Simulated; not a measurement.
Vertical singlet–triplet gap (eV) of eight silicon and germanium compounds: PBE beside PBE0, computed with an electronic-structure code for isolated molecules in the bases named; differences from unrounded values. The eight are the first of their class met in an unordered collection, after screening for sound electronic states; none was chosen by its value. Functionals give these values as differences of separate SCF runs (ΔSCF), EOM-CCSD as a root; each molecule has one DFT geometry for both levels.

```csv
molecule,basis,PBE0
"CH2ClFO2Si, SMILES O=CO[Si@@H](F)Cl",def2-SVPD,4.97
"B(Cl)(Me)(OSiH3) (CH6BClOSi), SMILES CB(Cl)O[SiH3]",def2-SVPD,6.55
"disilanyl(ethenyl)silane (C2H10Si3), SMILES C=C[SiH2][SiH2][SiH3]",def2-SVPD,4.01
"chloro(silyloxy)silane (ClH5OSi2), SMILES [SiH2](O[SiH3])Cl",def2-SVPD,6.92
"Si(Cl)2(F)(SiH3) (Cl₂FH₃Si₂), SMILES [Si](Cl)(F)(Cl)[SiH3]",def2-SVPD,6.09
"chloro(disilanyl)silane (ClH₇Si₃), SMILES Cl[SiH2][SiH2][SiH3]",def2-SVPD,5.36
"BrH3SeSi, SMILES [SiH3][Se]Br",def2-SVPD,1.92
"C₂H₇FOSi₂, SMILES C[Si@H](F)C(=O)[SiH3]",def2-SVPD,1.71
```

Estimate the PBE values and say how PBE differs from PBE0 over the set. (An estimate is asked for; the answer gives what the named calculation found.)


```tsv
molecule	PBE	difference
CH2ClFO2Si, SMILES O=CO[Si@@H](F)Cl	5.01	0.04
B(Cl)(Me)(OSiH3) (CH6BClOSi), SMILES CB(Cl)O[SiH3]	6.09	-0.46
disilanyl(ethenyl)silane (C2H10Si3), SMILES C=C[SiH2][SiH2][SiH3]	4.11	0.10
chloro(silyloxy)silane (ClH5OSi2), SMILES [SiH2](O[SiH3])Cl	6.17	-0.75
Si(Cl)2(F)(SiH3) (Cl₂FH₃Si₂), SMILES [Si](Cl)(F)(Cl)[SiH3]	5.76	-0.33
chloro(disilanyl)silane (ClH₇Si₃), SMILES Cl[SiH2][SiH2][SiH3]	5.01	-0.35
BrH3SeSi, SMILES [SiH3][Se]Br	1.84	-0.08
C₂H₇FOSi₂, SMILES C[Si@H](F)C(=O)[SiH3]	1.73	0.02
```
PBE lies below PBE0 in 5 and above it in 3 of the eight; the mean signed difference is -0.23 and the largest -0.75 eV.
